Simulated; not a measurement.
Program: an electronic-structure code. Geometries: PBE0-D4/def2-TZVP. ΔE: electronic, gas phase. CBS: MP2 limit from def2 TZ/QZ plus the TZ coupled-cluster correction, frozen cores. DFT in def2-TZVPP. Elements past krypton have def2 core potentials. For As, Te outer-core shells are correlated without core-valence functions, which leaves a few kJ/mol of doubt a bond. Scalar relativity is left out up to krypton. Each species was taken in one conformer, which may not be the lowest.

`[SiH3]C(Cl)[TeH]` + `B[AsH]N` → `N[AsH][TeH]` + `BC([SiH3])Cl`  (redistribution)

| level | ΔE (kJ/mol) |
| --- | --- |
| r2SCAN-D4 | -109.9 |
| ωB97X-V | -104.0 |
| HF/CBS(def2) | -118.0 |
| MP2/CBS(def2) | -96.0 |

What does CCSD(T)/CBS give? (An estimate is asked.)

The calculation gave: -95.2 kJ/mol. The listed levels differ from it by -14.7, -8.8, -22.8, -0.8 kJ/mol.

Largest T1 diagnostic among the species: 0.014.

The D4 term adds +3.2 kJ/mol with B3LYP and +1.6 kJ/mol with PBE0; it sums over pairs of atoms, weighted by their polarisabilities, and B3LYP, whose exchange is more repulsive, gets the larger term. In def2-TZVPP, CCSD(T) changes the Hartree–Fock value by +24.7 kJ/mol (the triples alone add +2.5 kJ/mol) and MP2 changes it by +23.9 kJ/mol.

B3LYP here is the variant with VWN-RPA as its local correlation; programs differ in this.

CCSD(T)/CBS has its own doubt, a few kJ/mol and more with outer-core shells, so smaller differences from it don't rank the levels.

Wall-clock times of runs on species here (7 to 10 atoms): PBE0-D4/def2-TZVPP single point (4 runs), 2.2 to 7.5 s each; wB97X-V/def2-TZVPP single point (4 runs), 6.5 to 19 s each; PBE0-D4/def2-TZVP relaxation (4 runs), 18 to 69 s each; CCSD(T)/def2-TZVPP single point (4 runs), 48 s to 2.7 min each. They ran on 2 to 4 threads of various Arm Neoverse and Intel Xeon processors. The hosts were shared with other jobs. The program was a development build.
